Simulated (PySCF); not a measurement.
# The 20-electron isoelectronic series, non-relativistic

All values are computed (PySCF 2.14, energy differences of UHF-based or UKS calculations, no spin-orbit coupling). Each ion has its own even-tempered basis scaled to its charge (19s12p9d4f4g3h for the first); frozen: [Ne]. Ionisation energies in eV.

```
  ion  configuration      UHF  NIST (with spin-orbit, Breit and QED)
 I³³⁺  [Ar] 3d2 (3F)   2088.0                           2093 ± 5 (t)
Re⁵⁵⁺  [Ar] 3d2 (3F)   5324.7                           5388 ± 5 (t)
 U⁷²⁺  [Ar] 3d2 (3F)   8828.9                          9030 ± 70 (t)
No⁸²⁺  [Ar] 3d2 (3F)  11298.6                        11630 ± 170 (t)
```

Each ion has its own basis, so a series isn't perfectly smooth.

NIST values marked (s) are semi-empirical, (t) theoretical. Open shells are high-spin determinants of the terms that Hund's rules give.

All relativistic terms are absent from the calculated values; where these lie close to NIST, scalar and spin-orbit shifts of opposite sign can cancel.
